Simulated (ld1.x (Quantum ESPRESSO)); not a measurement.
**phosphorus: PAW pseudisation with PBE, scalar-relativistic reference atom.**

ld1.x (Quantum ESPRESSO) 7.5 input, shortened:

```
&input
   title='P', zed=15., rel=1, dft='PBE', iswitch=3,
   config='[Ne] 3s2 3p2'
 /
 &inputp
   pseudotype=3, lpaw=.true., tm=.true., lloc=-1, rcloc=1.50,
   nlcc=.true., new_core_ps=.true., rcore=0.95,
   which_augfun='PSQ', rmatch_augfun_nc=.true.
 /
4
3S  1  0   2.00   0.00  0.95  1.30  0.0
3S  1  0   0.00  -1.15  0.95  1.30  0.0
3P  2  1   2.00   0.00  1.10  1.50  0.0
3P  2  1   0.00   0.15  1.10  1.50  0.0
 &test
   configts(1)='3s2 3p2'
 /
```

All-electron outer shells of the reference configuration (PBE, scalar-relativistic, ld1.x):

```csv
shell,level (eV),outermost node (bohr),outermost maximum (bohr)
3s,-23.29,0.65,1.56
3p,-14.22,0.64,1.76
```

(1) Estimate the cutoffs (Ry, on a coarse ladder) from which the occupation-weighted sum of valence levels, in a spherical-Bessel basis at the reference potential, stays within 10 and 1 mRy of its value at 400 Ry.

(2) What does a ghost test show?

(3) Is the overlap operator S = 1 + Σ q|β⟩⟨β| positive definite (Bessel basis up to 400 Ry)?

(4) Which valence shell sets the plane-wave cutoff?

## Answers

(1) 12 Ry and 35 Ry.

(2) Ghost state, extra bound levels that the all-electron valence spectrum of the same l lacks: s at -39.5 eV. A true bound ghost makes a file unfit for plane-wave use.

(3) Yes: its lowest eigenvalue is 0.60 (s channel).

(4) 3s: its level needs 30 Ry to come within 1 mRy, against 12 Ry for 3p.

Its largest configuration-test error is -4.7 meV (3s2 3p1). Test run stopped at test 3 of 7 (negative rho).

Cost: the run behind this took 0.84 s of wall time on one thread (processor not recorded).
